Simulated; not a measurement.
Consider the redistribution: `[CH3][W]([CH3])(=[O])=[S]` + `BCB(C)Cl` → `[CH3][W](=[O])(=[S])[Cl]` + `BCB(C)C`.

Isolated molecules relaxed with PBE0-D4/def2-TZVP; ΔE leaves out vibrations. CBS: MP2 limit from def2 TZ/QZ plus the TZ coupled-cluster correction, frozen cores. DFT in def2-TZVPP. def2 core potentials past Kr. For W outer-core shells are correlated without core-valence functions, which leaves a few kJ/mol of doubt a bond. One conformer a species, not always the lowest.

`[CH3][W]([CH3])(=[O])=[S]`:

```xyz
11

C     0.377   -1.202    1.271
W     0.043   -0.417   -0.647
C    -0.345    1.646   -0.613
O     1.455   -0.658   -1.551
S    -1.618   -1.421   -1.527
H    -0.518   -1.059    1.885
H     0.612   -2.269    1.251
H     1.224   -0.672    1.723
H    -1.251    1.837   -0.029
H    -0.487    2.061   -1.614
H     0.508    2.154   -0.149
```

`BCB(C)Cl`:

```xyz
12

B     0.720    0.292    1.652
C    -0.483    0.728    0.773
B    -0.646   -0.363   -0.335
C     0.232   -0.440   -1.619
Cl   -1.906   -1.585   -0.117
H     0.560   -0.112    2.766
H     1.831    0.321    1.205
H    -0.179    1.636    0.232
H    -1.401    0.881    1.339
H     1.136    0.170   -1.557
H     0.501   -1.466   -1.880
H    -0.364   -0.062   -2.460
```

`[CH3][W](=[O])(=[S])[Cl]`:

Z-matrix (Å, degrees):
```
C
W 1 2.093
H 1 1.094 2 109.3
H 1 1.096 2 107.7 3 -119.4
H 1 1.091 2 112.2 3 121.0
O 2 1.690 1 103.9 3 -177.3
S 2 2.124 1 104.8 3 -62.6
Cl 2 2.259 1 110.9 3 60.8
```

`BCB(C)C`:

Cartesian coordinates in Å:
```
B 0.937 1.294 1.339
C -0.152 0.203 1.313
B -0.233 -0.290 -0.192
C -1.473 0.110 -1.060
C 0.916 -1.156 -0.807
H 2.098 0.995 1.329
H 0.651 2.458 1.310
H -1.126 0.553 1.661
H 0.198 -0.667 1.883
H -2.281 -0.590 -0.798
H -1.320 0.019 -2.138
H -1.861 1.105 -0.828
H 1.617 -1.583 -0.087
H 0.532 -1.951 -1.454
H 1.496 -0.500 -1.473
```

| level | ΔE (kcal/mol) |
| --- | --- |
| r2SCAN-D4 | -12.9 |
| MP2/def2-QZVPP | -15.0 |

(1) What does CCSD(T)/CBS give? (Estimate.)

Largest T1 diagnostic among the species: 0.023, so the coupled-cluster value is less sure than usual.

Results:

(1) Computed: -12.6 kcal/mol. The listed levels differ from it by -0.3, -2.4 kcal/mol.

CCSD(T)/CBS has its own doubt, a few kJ/mol and more with outer-core shells, so smaller differences from it don't rank the levels.

Wall-clock times of runs on species here (8 to 15 atoms): PBE0-D4/def2-TZVPP single point (4 runs), 3.1 to 4.6 s each; r2SCAN-D4/def2-TZVPP single point (4 runs), 5.5 to 9 s each; MP2/def2-QZVPP single point (4 runs), 23 to 38 s each; PBE0-D4/def2-TZVP relaxation (4 runs), 52 s to 1.7 min each; PBE0-D4/def2-TZVP vibrational analysis (2 runs), 2.2 to 3.5 min each; CCSD(T)/def2-TZVPP single point (4 runs), 2.7 to 15 min each. They ran on 4 threads of Arm Neoverse V1 or Arm Neoverse V2. The hosts were shared, and the program was a development build.
